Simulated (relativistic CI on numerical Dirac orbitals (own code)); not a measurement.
**Fr LXVIII: sensitivity of the levels to the model**

Base calculation: Dirac-Coulomb-Breit CI, KLI orbitals optimised for each configuration, a model potential for QED, unscaled Slater integrals.

Configuration list (outside the closed core [Ne]): 3s2 3p6 3d2, 3s2 3p5 3d3, 3s 3p6 3d3, 3s2 3p6 3d 4s, 3s2 3p6 3d 4p, 3s2 3p6 3d 4d, 3s2 3p5 3d2 4s, 3s2 3p6 3d 4f, 3s2 3p5 3d2 4p, 3s2 3p5 3d2 4d, 3s 3p6 3d2 4s, 3s2 3p6 4s2, 3p6 3d3 4p, 3s2 3p6 4s 4p, 3s 3p6 3d2 4p, 3s2 3p6 3d 5s, 3s2 3p6 3d 5d, 3s2 3p6 3d 5g, 3p6 3d4, 3p5 3d5, 3p5 3d4 4s, 3p6 3d3 4s, 3p5 3d3 4s2, 3s2 3p6 4s 4d, 3s2 3p5 4s2 4d, 3s2 3p6 4p2, 3s2 3p5 4s 4p2, 3s 3p6 3d 4s2, 3s 3p6 4s2 4p, 3s 3p6 4s2 4d. Double excitations out of closed p, d and f shells are left out; levels of such configurations are missing from the list, as are those of other unlisted configurations, and high levels can miss mixing partners. These lack a partner that the ground configuration has and come out too high: 3s2 3p5 3d2 4p, 3s2 3p5 3d2 4d.

Variants: (1) QED terms removed; (2) configuration mixing switched off. Shifts of the energy above 3s2 3p6 3d2 3F_2, in eV, for the lowest level and the first level of each name with at least 55 % of one term (blank where a level changes its place among those of its configuration and J or its character, or is not in the variant):

```csv
Level,Base,Δ(1),Δ(2)
3s2 3p6 3d2 3F_2,0.000,0.000,0.000
3s2 3p6 3d2 3P_0,30.734,-0.001,+0.312
3s2 3p6 3d2 3F_3,157.199,-0.387,-0.123
3s2 3p6 3d2 1G_4,174.450,-0.388,-0.046
3s2 3p6 3d2 3P_1,177.068,-0.383,+0.342
3s2 3p6 3d2 3F_4,324.309,-0.772,-0.109
3s2 3p6 3d2 1S_0,366.301,-0.767,+0.169
3s2 3p5 3d3 3I°_7,662.387,+0.969,-0.667
3s2 3p5 3d3 3P°_1,665.341,+0.970,-0.618
```

At this charge energies of transitions that change n are usually good to better than 1 %, and those within a shell (Δn = 0) to a few per cent.

Ionisation energy from the two ground configurations alone: base 7852.7 eV. The NIST ASD value (theoretical) is 7850 eV.

LS names give the leading component of a level, which can be under half, so a name can repeat, a term be missing and a line seem to break the LS rules.

Run times: 3 timed runs behind this took 1.2 to 2.8 s of wall time each, on one thread of Arm Neoverse V2. The hosts were shared, so the times are rough.
